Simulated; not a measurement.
Species: the thorium ion Th6+. Configuration: [Hg] 6p3.75 7s0.25 (fractional occupations, a model configuration).

Calculated with a radial shooting solver on a logarithmic mesh with Libxc functionals: Dirac Kohn-Sham, PBEsol, spin-unpolarised, spherical densities, point nucleus; open shells are shared between the two j in proportion to 2j + 1.

Energy parts (hartree):
part                       energy
total                 -26522.2201
kinetic                32169.6437
electron-nucleus      -67967.0537
Hartree                 9725.9218
exchange-correlation    -450.7318

Orbitals (lengths in bohr, moments of r in powers of bohr; <r^-3> diverges for s and p1/2):
| orbital | occ. | eigenvalue (hartree) | <r^-3> |
|---|---|---|---|
| 1s1/2 | 2 | -4036.792 | - |
| 2s1/2 | 2 | -749.6650 | - |
| 2p1/2 | 2 | -722.3372 | - |
| 2p3/2 | 4 | -596.1708 | 32610 |
| 3s1/2 | 2 | -189.6130 | - |
| 3p1/2 | 2 | -177.2311 | - |
| 3p3/2 | 4 | -148.3341 | 8009 |
| 3d3/2 | 4 | -128.6170 | 1422 |
| 3d5/2 | 6 | -122.6890 | 1108 |
| 4s1/2 | 2 | -49.41764 | - |
| 4p1/2 | 2 | -43.88634 | - |
| 4p3/2 | 4 | -36.43343 | 2085 |
| 4d3/2 | 4 | -27.59078 | 345.3 |
| 4d5/2 | 6 | -26.21274 | 262.0 |
| 4f5/2 | 6 | -14.61062 | 63.53 |
| 4f7/2 | 8 | -14.25913 | 59.62 |
| 5s1/2 | 2 | -12.70124 | - |
| 5p1/2 | 2 | -10.59353 | - |
| 5p3/2 | 4 | -8.87480 | 479.6 |
| 5d3/2 | 4 | -5.78926 | 65.01 |
| 5d5/2 | 6 | -5.53395 | 48.81 |
| 6s1/2 | 2 | -3.87228 | - |
| 6p1/2 | 1.25 | -3.21617 | - |
| 6p3/2 | 2.5 | -2.86220 | 99.73 |
| 6d3/2 | 0 | -1.98991 | 11.86 |
| 6d5/2 | 0 | -1.94302 | 9.079 |
| 7s1/2 | 0.25 | -1.74348 | - |
| 7p1/2 | 0 | -1.50979 | - |
| 7p3/2 | 0 | -1.39869 | 32.14 |

The highest occupied level is 7s1/2 at -47.442 eV. The configuration is held as typed, so some empty levels lie below it. Summed over all electrons, <r^2> = 39.63 bohr^2, which gives a Langevin (diamagnetic) susceptibility term of -31.4 x 10^-6 cm^3/mol. The density falls to 0.001 e/bohr^3 at r = 3.45 bohr.

The calculation behind this took 0.19 s (wall time) on one thread (processor not recorded).
